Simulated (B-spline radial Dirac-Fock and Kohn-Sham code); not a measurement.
# X-ray form factors of einsteinium in several charge states

Method: relativistic Hartree-Fock (Dirac-Fock) wave functions, averaged over the configuration. Computed with a radial atomic solver.

Configurations: Es⁵⁴⁺ [Kr] 4d9; Es⁵⁵⁺ [Kr] 4d8; Es⁵⁶⁺ [Kr] 4d7; Es⁵⁷⁺ [Kr] 4d6; Es⁵⁸⁺ [Kr] 4d5. The first column is f₀ of Es⁵⁴⁺, the others are differences from it.

```tsv
s (Å⁻¹)	Es⁵⁴⁺	Δ Es⁵⁵⁺	Δ Es⁵⁶⁺	Δ Es⁵⁷⁺	Δ Es⁵⁸⁺
0	45.000	-1.000	-2.000	-3.000	-4.000
0.05	44.965	-0.998	-1.996	-2.994	-3.992
0.1	44.859	-0.992	-1.985	-2.977	-3.970
0.15	44.685	-0.982	-1.965	-2.948	-3.932
0.2	44.442	-0.969	-1.939	-2.909	-3.880
0.25	44.133	-0.952	-1.905	-2.859	-3.813
0.3	43.759	-0.932	-1.864	-2.798	-3.734
0.35	43.325	-0.908	-1.817	-2.728	-3.641
0.4	42.832	-0.881	-1.764	-2.650	-3.537
0.45	42.284	-0.852	-1.706	-2.563	-3.422
0.5	41.685	-0.820	-1.642	-2.468	-3.297
0.6	40.350	-0.749	-1.503	-2.261	-3.023
0.7	38.863	-0.673	-1.351	-2.035	-2.724
0.8	37.259	-0.593	-1.192	-1.798	-2.410
0.9	35.578	-0.512	-1.031	-1.557	-2.090
1	33.854	-0.432	-0.872	-1.319	-1.774
1.1	32.122	-0.356	-0.719	-1.091	-1.470
1.2	30.414	-0.284	-0.577	-0.877	-1.185
1.4	27.167	-0.162	-0.331	-0.508	-0.692
1.6	24.266	-0.071	-0.149	-0.232	-0.322
```
